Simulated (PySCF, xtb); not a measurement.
CH₄ClGaO, SMILES [CH3][Ga]([OH])[Cl]. One conformer was computed; it need not be the lowest.

Harmonic wavenumbers (cm⁻¹) from GFN2-xTB (xtb) at its own minimum, in rising order: 22, 98, 125, 156, 344, 346, 415, 506, 573, 671, 703, 1229, 1405, 1417, 2970, 2981, 2991, 3650.

Problem. What does TPSSh-D3(BJ)/def2-SVP (PySCF) give at its own minimum? (Estimate from the structure and the level; the computed values follow.)

Solution. 37, 129, 153, 167, 398, 401, 582, 709, 728, 752, 819, 1232, 1447, 1449, 3046, 3147, 3162, 3805. Paired by order, the mean absolute difference is 87 cm⁻¹ and the zero-point energies are 29.5 and 31.7 kcal/mol.
